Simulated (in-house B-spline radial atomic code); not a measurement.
A calculation on I2+: its settings, and results tabulated from the run. Computed with a B-spline radial code for spherical atoms: scalar-relativistic (X2C) TPSSh, spin-polarised, spherical fractional occupations, Fermi nucleus of rms radius 4.75 fm.

Command:
```bash
python run_scf.py task.json out
```
Settings (nuclear radius in fm, mass in u):
```
Z                53
configuration    [Kr] 4d10 5s2 5p3
hamiltonian      x2c
method           tpssh
spin_polarised   True
nucleus          fermi
rms_radius       4.75
atomic_mass      126.90447
speed_of_light   137.035999084
```

Output (hartree, bohr):
```
 radial grid: 79 intervals, B-splines of order 8, outer radius 53.7037 bohr

 iter        energy (Eh)    residual
    1       -7114.306001    8.62e-02
    2       -7114.310619    1.41e-03
    3       -7114.310655    4.60e-04
    4       -7114.310656    2.03e-04
    5       -7114.310656    2.20e-05
    6       -7114.310656    6.01e-06
    7       -7114.310656    1.52e-06
    8       -7114.310656    1.44e-07

 total energy                     -7114.31066
 kinetic                            7541.8524
 electron-nucleus                 -17255.6112
 Hartree                            2781.8227
 exact exchange                      -17.9805
 exchange-correlation               -164.3941

 orbital      occ     eigenvalue          <r>       <r^2>       <1/r>       r_max
 1s up      1.000     -1213.0222    0.0266048 0.000969463     59.7269     0.01681
 1s down    1.000     -1213.0173    0.0266048 0.000969458      59.727     0.01681
 2s up      1.000      -188.4425      0.11658   0.0160929     13.6019     0.09894
 2s down    1.000      -188.4409     0.116579   0.0160926     13.6018     0.09894
 2p up      3.000      -169.2502     0.102171    0.012759     12.5251     0.07913
 2p down    3.000      -169.2463     0.102172   0.0127591     12.5249     0.07913
 3s up      1.000       -38.8699     0.313377    0.112381     4.80149      0.2854
 3s down    1.000       -38.8662     0.313373    0.112375     4.80131      0.2854
 3p up      3.000       -32.6032     0.311533    0.112656     4.46696      0.2791
 3p down    3.000       -32.5984     0.311533    0.112652      4.4668      0.2792
 3d up      5.000       -23.1691     0.288635   0.0985834     4.19964      0.2319
 3d down    5.000       -23.1648     0.288619   0.0985695     4.19976      0.2319
 4s up      1.000        -7.5324     0.740494    0.619334     1.90849      0.6809
 4s down    1.000        -7.5213     0.740655    0.619409     1.90734      0.6812
 4p up      3.000        -5.5561     0.791976    0.714644     1.72968      0.7147
 4p down    3.000        -5.5446     0.791669    0.713587     1.72927      0.7152
 4d up      5.000        -2.6492     0.921393    0.994212     1.44033       0.777
 4d down    5.000        -2.6332     0.915086    0.977621     1.44712      0.7768
 5s up      1.000        -1.3995      1.88801     3.99418     0.68975       1.689
 5s down    1.000        -1.2751      1.88101     3.98483    0.698336       1.665
 5p up      3.000        -0.9621      2.19217     5.40822    0.584256       1.933
```


One-electron X2C: radii and densities carry no picture-change correction, so inner-shell <1/r> comes out high (for 1s by about 2 % at Z = 33, 5 % at 54, 10 % at 75, 30 % at 118) and <r> low.

Cost: the calculation behind this needed 0.43 s of wall time on one thread (processor not recorded).
